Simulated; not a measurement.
`Cl[SiH2][SiH]1CC1` → `C[Si@H]1[SiH2][C@H]1Cl`  (isomerisation)

Calculated with an electronic-structure code (gas phase, PBE0-D4/def2-TZVP geometries, no zero-point term in ΔE). CCSD(T)/CBS adds triple-zeta CCSD(T) − MP2 to the extrapolated MP2 energy (def2 sets, frozen cores). One conformer a species, not always the lowest. Close contacts that the SMILES don't draw, and that count in the energies: H···Si 1.62 Å in `C[Si@H]1[SiH2][C@H]1Cl`.

```tsv
level	ΔE (eV)
HF/def2-QZVPP	1.87
CCSD/CBS(def2)	1.63
```

(1) What does CCSD(T)/CBS give? (Estimate.)

Largest T1 diagnostic among the species: 0.014.

## Answers

(1) The program gave: +1.59 eV. The listed levels differ from it by 0.28, 0.04 eV.

From PBE to PBE0 (25 % exact exchange), in def2-TZVPP and without D4, ΔE moves by +0.10 eV. The D4 term adds −0.07 eV with B3LYP and −0.03 eV with PBE0; it sums over pairs of atoms, weighted by their polarisabilities, and B3LYP, whose exchange is more repulsive, gets the larger term.

B3LYP here is the variant with VWN-RPA as its local correlation; programs differ in this.

CCSD(T)/CBS has its own doubt, a few kJ/mol and more with outer-core shells, so smaller differences from it don't rank the levels.

Wall times of runs on species here (12 atoms): PBE0-D4/def2-TZVPP single point (2 runs), 2.2 to 4.9 s each; CCSD(T)/def2-TZVPP single point (2 runs), 53 s to 4.4 min each. They ran on 4 threads of Arm Neoverse V1 or Intel Xeon 6975P-C. The hosts were shared with other jobs. The program was a development build.
